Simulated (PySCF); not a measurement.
Ranking problems on computed properties.

Species are written as SMILES; each is one conformer at its optimised geometry, gas phase, non-relativistic unless stated. Electronic properties by PySCF.

The conformers computed, where there is a choice (atom-mapped SMILES and torsion angles):
- `[H]/[C:1]=[C:2](/[CH3:3])[SiH2:4][CH3:5]`: C1–C2–Si4–C5 77°
- `[CH3:1][C:2](=[O:3])[CH:4][C@H:5]([CH3:6])[CH2:7][F:8]`: C1–C2–C4–C5 -177°, C2–C4–C5–C6 -160°, C4–C5–C7–F8 63°
- `[CH3:1][CH2:2][C@@H:3]1[CH:4][SiH2:5]1`: C1–C2–C3–C4 -90°
- `[CH2:1][C:2](=[O:3])[C@:4]([CH3:5])([F:6])[CH2:7][CH3:8]`: C1–C2–C4–C5 126°, C2–C4–C7–C8 59°
- `[H]/[C:1]=[CH:2]\[C@H:3]([F:4])[CH2:5][O:6][CH2:7][CH3:8]`: C1–C2–C3–F4 2°, C2–C3–C5–O6 -69°, C3–C5–O6–C7 180°, C5–O6–C7–C8 179°
- `[CH2:1]=[CH:2][CH2:3][CH2:4][C:5]1=[N:6][CH:7]=[CH:8][N:9]1`: C1–C2–C3–C4 -115°, C2–C3–C4–C5 -178°, C3–C4–C5–N6 -89°
- `[CH2:1]=[CH:2][Si:3]([CH3:4])[CH3:5]`: C1–C2–Si3–C4 21°
- `[CH:1]#[C:2][CH2:3][S:4][CH:5][CH:6]=[O:7]`: C2–C3–S4–C5 55°, C3–S4–C5–C6 178°, S4–C5–C6–O7 180°
- `[CH2+:1][C:2]([CH2:3][F:4])/[C:5](=[CH:6]\[F:7])[CH2:8][OH:9]`: C1–C2–C3–F4 -152°, C1–C2–C5–C6 36°, C2–C5–C8–O9 30°, H–O9–C8–C5 -171°

The conformers of `C[C@H]1CCC[NH+]1` [charge +1 and doublet state] aren't listed.

Problem. Rank by smallest rotational constant, highest first (GFN2-xTB).
A. `C#CCS[CH]C=O` [radical]
B. `[CH]1[C@@H](CC)[SiH2]1` [radical]
C. `C1[N]C(CCC=C)=NC=1` [radical]
D. `CC[C@@](C([CH2])=O)(C)F` [radical]
E. `[H]/[C]=C(/C)[SiH2]C` [radical]
F. `C([Si](C)C)=C` [radical]
G. `CC(=O)[CH][C@H](C)CF` [radical]
H. `[H]/[C]=C\[C@H](F)COCC` [radical]

Solution. E (2.224 GHz), F (1.916 GHz), B (1.828 GHz), D (1.681 GHz), G (1.107 GHz), A (0.975 GHz), H (0.810 GHz), C (0.719 GHz).

Problem. Give the two extremes of that set in cm⁻¹.

Solution. `C=CCCC1=NC=C[N]1` [doublet state]: 0.0240 cm⁻¹; `[H]/[C]=C(/C)[SiH2]C` [doublet state]: 0.0742 cm⁻¹.

Problem. Rank by isotropic g value, lowest first (unrestricted B3LYP/pcH-1, mean-field spin–orbit at GFN2-xTB geometries).
A. `C#CCS[CH]C=O` [radical]
B. `[H]/[C]=C(/C)[SiH2]C` [radical]
C. `[CH2+][C](/C(=C\F)CO)CF` [radical]
D. `C[C@H]1CCC[NH+]1` [radical]

Solution. B (2.00218), D (2.00349), C (2.00402), A (2.00724).

Time and hardware: 10 timed runs behind this (inputs of 12 to 18 atoms) took 43 s to 1.9 min of wall time each (median 68 s), on one thread of various AMD EPYC and Arm Neoverse processors. The hosts were shared with other jobs, which can slow a run.
